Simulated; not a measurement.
The gradient vanishes at this geometry of SnH3 (point group C3v).

```xyz
4

Sn     0.0000     0.0000     0.2571
H      1.6018     0.0000    -0.2840
H     -0.8009     1.3872    -0.2840
H     -0.8009    -1.3872    -0.2840
```
Charge 0, spin multiplicity 2.

Minimum or saddle, according to frozen-core MP2/def2-TZVP with def2 ECPs, unrestricted?

Minimum. Modes (cm⁻¹): 639, 728, 728, 2002, 2030, 2030. At this point <S²> of the reference = 0.75. Spin–orbit coupling is left out, which matters for heavy atoms.
